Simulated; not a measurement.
Coulomb parameter of the 5f shell of the thorium ion Th2+ in the model configuration [Rn] 5f1 6d1, as a second difference U = [E(n + 0.5) + E(n - 0.5) - 2 E(n)] / (0.5)^2 with all orbitals relaxed. "Bare": the charge of the atom changes with n. "Screened": the 6d shell takes up the change at fixed total charge, which measures U(5f,5f) + U(6d,6d) - 2 U(5f,6d). Method: Dirac Kohn-Sham, PBE, spin-unpolarised, spherical densities, finite nucleus; open shells are shared between the two j in proportion to 2j + 1; Fermi nuclear charge, rms radius 5.7848 fm; computed with a radial shooting solver on a logarithmic mesh with Libxc functionals.

[
 {"case": "start", "configuration": "[Rn] 5f1 6d1", "E - E(n) (eV)": "0.000"},
 {"case": "bare +0.5", "configuration": "[Rn] 5f1.5 6d1", "E - E(n) (eV)": "-5.444"},
 {"case": "bare -0.5", "configuration": "[Rn] 5f0.5 6d1", "E - E(n) (eV)": "8.218"},
 {"case": "screened +0.5", "configuration": "[Rn] 5f1.5 6d0.5", "E - E(n) (eV)": "0.267"},
 {"case": "screened -0.5", "configuration": "[Rn] 5f0.5 6d1.5", "E - E(n) (eV)": "0.131"}
]

U(bare) = 11.094 eV, U(screened by 6d) = 1.590 eV.

Cost: 5 timed runs behind this took 0.22 to 0.23 s of wall time each (median 0.22 s), on one thread (processor not recorded).
